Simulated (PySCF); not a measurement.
## Correlation energy of Bi⁻ (bismuth, charge -1)

[Xe] 4f14 5d10 6s2 6p4, high-spin 3P determinant. Calculation: PySCF 2.14, in aug-cc-pVTZ-DK3; the spin-free X2C one-electron Hamiltonian (Gaussian nucleus). Frozen: [Xe] 4f14 5d10; 6 electrons correlated.

```json
{"level": "CCSD", "correlation energy (mhartree)": "-90.02"}
{"level": "(T)", "correlation energy (mhartree)": "-3.77"}
{"level": "CCSD(T)", "correlation energy (mhartree)": "-93.79"}
```

Diagnostics: T1 = 0.012, D1 = 0.0206, largest double amplitude 0.044.

Q: Is a single reference adequate?

A: Yes, within this model without spin-orbit coupling: T1 lies below 0.03 and no double amplitude reaches 0.07.

Spin-orbit coupling is strong in this species, so the high-spin LS determinant is a model state.
